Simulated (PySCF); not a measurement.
## Removal energies of Ds⁸²⁺ from EOM-IP-GCCSD

Reference: closed-shell Ds⁸²⁺, [Ar] 3d10; one electron is removed. Calculated with PySCF 2.14, two-component X2C-1e with screened spin-orbit coupling, an uncontracted even-tempered set (17 s from 12 bohr⁻², ratio 2.6; 15 p from 16 bohr⁻², ratio 2.6; 10 d from 16 bohr⁻², ratio 2.6; 5 f from 16 bohr⁻², ratio 2.8); frozen [Ar]; the 90 highest virtual spinors dropped; of the others 70 kept and the rest restored at second order. No Breit or QED terms. Binding energies in eV.

```csv
level,Koopmans,second order,EOM-CCSD
3d3/2,12185.3,12184.4,12184.5
3d5/2,11738.0,11737.6,11737.7
```

For comparison, the ionisation energy of Ds⁸²⁺ is 11730 ± 170 eV (theoretical estimate listed by NIST; NIST Atomic Spectra Database, ionization energies).

Timing: the PySCF run behind this needed 2.5 s of wall time on one thread of Intel Xeon Platinum 8259CL. The host was shared with other jobs. Work shared with other runs, such as the integrals, isn't counted.
